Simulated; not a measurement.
Reactions of C2H7AlClN, SMILES `C[NH][Al]([CH3])[Cl]`.

Program: an electronic-structure code. Geometries: PBE0-D4/def2-TZVP. ΔE: electronic, gas phase. CCSD(T)/CBS is the MP2 limit (def2-TZVPP, def2-QZVPP) plus CCSD(T) − MP2 in def2-TZVPP, frozen cores. This one scheme is used for every species. Double bonds are as drawn, so ΔE can hold a change between cis and trans. Functionals use def2-TZVPP. def2 core potentials past Kr. For Br, Ga, Sn outer-core shells are correlated without core-valence functions, which leaves a few kJ/mol of doubt a bond. Scalar relativity is left out up to krypton. Each species was taken in one conformer, which may not be the lowest.

```
                                                                    reaction  r2SCAN-D4 (kcal/mol)  HF/CBS(def2) (kcal/mol)
`C[NH][Al]([CH3])[Cl]` + `F/C=C/Br` → `C/C(Br)=C\F` + `[CH3][Al]([NH2])[Cl]`                 -15.8                    -13.6
             `C[NH][Al]([CH3])[Cl]` + CH₃SH → `C[S][Al]([CH3])[Cl]` + CH₃NH₂                  -4.6                     -2.7
          `C[NH][Al]([CH3])[Cl]` + `N=CO` → `COC=N` + `[CH3][Al]([NH2])[Cl]`                  -0.5                     -1.3
              `C[NH][Al]([CH3])[Cl]` + CH₄ → `[CH3][Al]([CH3])[Cl]` + CH₃NH₂                  24.0                     24.1
`C[NH][Al]([CH3])[Cl]` + `O[CH2][GaH2]` → `CO[CH2][GaH2]` + `C[NH][AlH][Cl]`                  19.4                     16.2
   `C[NH][Al]([CH3])[Cl]` + `[F][Sn][SH]` → `C[S][Sn][F]` + `C[NH][AlH][Cl]`                  14.5                     14.1
             `C[NH][Al]([CH3])[Cl]` + `BS` → `[CH3][Al]([Cl])[BH]S` + CH₃NH₂                  27.9                     30.3
```

Task: Give the CCSD(T)/CBS values in the same order. (Estimate.)

Result: Computed: -15.8, -4.3, -0.3, 23.7, 19.6, 14.0, 27.4 kcal/mol.

Largest T1 diagnostic: 0.016, for `[F][Sn][SH]`.

Wall-clock times of runs on species here (4 to 12 atoms): PBE0-D4/def2-TZVPP single point (18 runs), 0.25 to 6.5 s each; CCSD(T)/def2-QZVPP single point (5 runs), 4.8 s to 9.2 min each; PBE0-D4/def2-TZVP relaxation (18 runs), 0.85 s to 3 min each; PBE0-D4/def2-TZVP vibrational analysis (18 runs), 1.7 s to 4.2 min each. They ran on 2 to 4 threads of various AMD EPYC, Arm Neoverse and Intel Xeon processors (where recorded). Some hosts were shared with other jobs. The program was a development build.
